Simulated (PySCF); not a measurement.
# Dipole moment and polarisability of `C#CCCCC#N`

C6H7N.
Cartesian coordinates in Å at the GFN2-xTB level; atoms count from 1:
```xyz
14
C6H7N angstrom
C     -2.624    0.643    0.179
C     -1.683   -0.075    0.360
C     -0.525   -0.929    0.530
C      0.483   -0.730   -0.608
C      1.077    0.685   -0.587
C      1.876    0.887    0.594
N      2.508    1.018    1.537
H     -3.459    1.262    0.041
H     -0.857   -1.972    0.549
H     -0.049   -0.704    1.489
H      1.285   -1.466   -0.511
H     -0.015   -0.887   -1.567
H      1.712    0.845   -1.463
H      0.271    1.424   -0.596
```

Level: B3LYP/def2-SVPD (PySCF), static field, nuclei fixed, core orbitals frozen in the response. The polarisability tensor in these axes (au):

```
x   84.05 -4.48  6.54
y   -4.48 64.95  0.97
z    6.54  0.97 65.38
```

Q: Give the principal values, the mean and the anisotropy Δα = √{½[(α1 − α2)² + (α2 − α3)² + (α1 − α3)²]}.

A: Principal values 61.48, 66.05 and 86.85 au; mean 71.46 au = 10.59 Å³ = 11.78 × 10⁻⁴⁰ C²·m²/J; Δα = 23.42 au (33 % of the mean).

Q: What is the dipole moment, and where does it point?

A: (-1.88, -1.13, -3.11) D, 3.81 D in size, pointing from the negative to the positive side. Measured along this direction, the outermost atoms are N7 at the negative end and H12 at the positive end.

Q: How large is μ²/3kT at 500 K beside α?

A: In Gaussian units μ²/3kT = 70.04 Å³ against 10.59 Å³, a ratio of 6.61; the Debye molar polarisation (4π/3)N_A(α + μ²/3kT) is 203.4 cm³/mol, leaving out the vibrational part.

Q: Estimate the molar refractivity from the static electronic polarisability.

A: Lorentz–Lorenz: R = (4π/3)N_A α = 2.5225 cm³/(mol·Å³) × 10.59 Å³ = 26.7 cm³/mol, in the limit of long wavelengths.

Q: Sum over states: ᾱ = Σ f/ω², ω in Eh. What share falls to these 8 lowest TDDFT singlets (eV, f)? 6.64, 0.0002; 6.85, 0.0065; 6.92, 0.0049; 7.16, 0.0233; 7.23, 0.0325; 7.67, 0.0065; 7.72, 0.0090; 7.82, 0.0041.

A: They add up to 1.22 au, 1.7 % of the 71.46 au; the largest single term is 0.46 au, from the state at 7.23 eV. Terms in order: 0.00, 0.10, 0.08, 0.34, 0.46, 0.08, 0.11, 0.05 au. Higher excitations give the rest. The strengths listed sum to 0.087.

Isolated species at its GFN2-xTB geometry (one conformer only).

Run time: the TDDFT B3LYP/def2-SVPD run behind this (14 atoms in its input) needed 22 s (wall time) on one thread (processor not recorded).
